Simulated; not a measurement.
Results of a calculation; reference values are marked as such.
All-electron atom: At XLI in [Kr] 4d9. Code: a radial shooting solver on a logarithmic mesh with Libxc functionals. Model: non-relativistic Kohn-Sham, PBE, spin-polarised, spherical densities, point nucleus; open shells are filled with parallel spins first (spin-orbit coupling, left out, can overturn this in heavy ions); relativity is left out, which matters for an element this heavy.

Normalised radial functions P(r) = r R(r), r in bohr:

```
   r/bohr * 4s down, o 4p up, + 4p down (the largest magnitude, 1.94, reaches the edge; | marks zero, & curves that meet)
0.0007532                             &*
0.0009576                             & *
 0.001217                             & *
 0.001547                             &  *
 0.001967                             &  *
 0.002521                             &   *
 0.003205                             &    *
 0.004074                             |&   *
 0.005179                             |&    *
 0.006584                             | &    *
  0.00837                             | &    *
  0.01064                             |   &  *
  0.01353                             |    &*
   0.0172                             |   *  &
  0.02186                             |*       &
  0.02801                         *   |          &
  0.03561                     *       |           &
  0.04527                  *          |          &
  0.05755                  *          |      &
  0.07316                       *     &
    0.093                    &        |   *
   0.1182             &               |             *
   0.1503              &              |                *
   0.1911                        &    |       *
   0.2429                    *        |          &
   0.3088     *                       |                        &
   0.3957  *                          |                         &
    0.503           *                 |                 &
   0.6395                     *       |       &
   0.8129                           * | &
    1.033                             &
```

4s down: eigenvalue -2297.2 eV, 3 radial nodes at r = 0.0226, 0.0849, 0.216 bohr, <r> = 0.374 bohr, 90 % of the charge inside 0.527 bohr. 4p up: eigenvalue -2190.3 eV, 2 radial nodes at r = 0.0725, 0.207 bohr, <r> = 0.371 bohr, 90 % of the charge inside 0.528 bohr. 4p down: eigenvalue -2187.8 eV, 2 radial nodes at r = 0.0725, 0.207 bohr, <r> = 0.371 bohr, 90 % of the charge inside 0.528 bohr.

Run time: the calculation behind this took 0.19 s of wall time on one thread (processor not recorded).
